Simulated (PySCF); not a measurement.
C2H6F2Si, SMILES [Si@@H](CF)(C)F. Atoms are numbered in the order given.

```xyz
11

C      1.9463    -0.5565    -0.6552
Si     0.3853     0.3490    -0.1965
F      0.5606     0.9550     1.3075
C     -1.0851    -0.8367    -0.1864
F     -2.2710    -0.1557    -0.0096
H      2.8174     0.1124    -0.5818
H      1.8957    -0.9329    -1.6892
H      2.1203    -1.4129     0.0148
H      0.0981     1.4953    -1.1019
H     -1.1274    -1.3968    -1.1400
H     -0.9724    -1.5867     0.6184
```
Charge 0, spin multiplicity 1.

Geometry optimised at PBE0-D3(BJ)/def2-SVP. The structure was generated by enumeration; whether it is a known compound was not checked. The values are those of a single conformer.

The numbers are results of CAM-B3LYP/def2-TZVP (PySCF), not measurements.

ESP charges are fitted to the potential on shells at 1.4 to 2.0 van der Waals radii. Atomic charges (e):

```tsv
atom	ESP fit	Mulliken	IAO	meta-Löwdin
C1	-0.85	-0.50	-0.76	-0.62
Si2	0.83	0.57	1.28	1.11
F3	-0.33	-0.34	-0.55	-0.51
C4	-0.16	-0.07	-0.26	-0.17
F5	-0.21	-0.24	-0.33	-0.32
H6	0.23	0.15	0.17	0.14
H7	0.20	0.14	0.16	0.13
H8	0.21	0.14	0.16	0.13
H9	-0.14	-0.06	-0.16	-0.12
H10	0.10	0.10	0.14	0.12
H11	0.12	0.11	0.15	0.12
```

Computed Mayer and Wiberg (Löwdin basis) orders of the bonds:
| bond | Mayer | Wiberg |
|---|---|---|
| C1–Si2 | 0.98 | 1.22 |
| Si2–F3 | 1.06 | 1.66 |
| Si2–C4 | 0.97 | 1.11 |
| C4–F5 | 0.96 | 1.67 |
| C1–H6 | 0.95 | 0.90 |
| C1–H7 | 0.94 | 0.90 |
| C1–H8 | 0.95 | 0.90 |
| Si2–H9 | 0.96 | 0.90 |
| C4–H10 | 0.94 | 0.89 |
| C4–H11 | 0.94 | 0.89 |
